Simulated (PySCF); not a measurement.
## Po⁻ (polonium, charge -1) across methods

[Xe] 4f14 5d10 6s2 6p5, 2P determinant. Computed with PySCF 2.14 in aug-cc-pVDZ-PP with ECP60MDF, with scalar relativity through the core potential.

| method | E (hartree) | mean ε 6s β (eV) | mean ε 6p α (eV) | mean ε 6p β (eV) | Σ⟨r²⟩ (bohr²) | ⟨S²⟩ |
| --- | --- | --- | --- | --- | --- | --- |
| r2SCAN | -237.9638 | -10.133 | -0.022 | 0.634 | 91.66 | 0.754 |
| LDA | -237.5604 | -10.219 | 0.099 | 0.615 | 92.94 | 0.751 |
| TPSSh | -237.7825 | -10.425 | -0.151 | 0.434 | 91.62 | 0.752 |
| PBE | -237.8765 | -9.888 | 0.214 | 0.762 | 93.17 | 0.752 |
| UHF | -236.75470 | -14.508 | -2.785 | -1.784 | 91.49 | 0.758 |
| r2SCANh | -237.9434 | -10.667 | -0.350 | 0.330 | 91.34 | 0.754 |
| PBE0 | -237.8603 | -11.245 | -0.654 | -0.023 | 91.50 | 0.752 |
| B97-3 | -237.8918 | -11.275 | -0.624 | 0.006 | 92.07 | 0.753 |

(1) Estimate the same row for MN15.

Energies and moments cover only the electrons outside the core potential. Spin-orbit coupling, absent here, splits the open shell strongly.

The highest occupied level is positive at r2SCAN, LDA, TPSSh, PBE, r2SCANh, B97-3: only the finite basis holds that electron, which in a density functional comes from self-interaction.

Results:

(1) E (hartree) = -237.3714; mean ε 6s β (eV) = -12.668; mean ε 6p α (eV) = -1.313; mean ε 6p β (eV) = -0.646; Σ⟨r²⟩ (bohr²) = 94.23; ⟨S²⟩ = 0.754.
